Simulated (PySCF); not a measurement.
An unknown gives this computed stick spectrum. Level of theory: TDDFT PBE0/def2-SVPD, vertical, gas phase, core orbitals frozen in the response (PySCF 2.14.0, density-fitted response routines). Geometries: GFN2-xTB, one conformer each.

| state | E (eV) | f |
| --- | --- | --- |
| S1 | 5.70 | 0.0001 |
| S2 | 6.74 | 0.0013 |
| S3 | 6.78 | 0.0031 |
| S4 | 7.16 | 0.094 |
| S5 | 7.65 | 0.025 |
| S6 | 7.66 | 0.042 |
| S7 | 7.70 | 0.0020 |
| S8 | 7.80 | 0.021 |

Triplets computed (Tamm–Dancoff): 5.18, 5.39, 6.53 eV.

Orbital energies (eV): HOMO-3 -9.97, HOMO-2 -9.73, HOMO-1 -8.19, HOMO -8.04, LUMO -0.14, LUMO+1 -0.14, LUMO+2 0.50.

Task: Which candidate is it?
A. `CCO[C@H]1CO1`
B. `O=CN([SiH3])[SiH3]`
C. `CCOCC=O`

Result: B. Its S1 lies at 5.70 eV; the nearest of the others has S1 at 4.10 eV. S1 is HOMO→LUMO (95%). Löwdin shares by element: HOMO oxygen 65%, carbon 11%, nitrogen 6%, hydrogen 6% or more; LUMO (one of a set within 0.03 eV) carbon 36%, oxygen 24%, nitrogen 17%, hydrogen 8% or more (atoms not listed hold the other 15%). At the same level the other candidates give, for their lowest levels:
- `CCOCC=O`: 4.10 eV (f 0.000); 5.91 eV (f 0.001); 7.06 eV (f 0.004); 7.29 eV (f 0.021); 7.45 eV (f 0.060); T1 3.49 eV; HOMO -7.40, LUMO -1.10 eV
- `CCO[C@H]1CO1`: 7.70 eV (f 0.010); 8.03 eV (f 0.024); 8.16 eV (f 0.005); 8.18 eV (f 0.019); 8.32 eV (f 0.022); T1 7.59 eV; HOMO -7.94, LUMO 0.89 eV

The values belong to the conformer `[O:1]=[CH:2][N:3]([SiH3:4])[SiH3:5]`: O1–C2–N3–Si4 180°.

Cost: 3 timed runs behind this (TDDFT PBE0/def2-SVPD; inputs of 12 to 14 atoms) took 25 to 41 s of wall time each, on one thread of Arm Neoverse N1 or Intel Xeon at 2.7 GHz (where recorded). Some hosts were shared with other jobs.
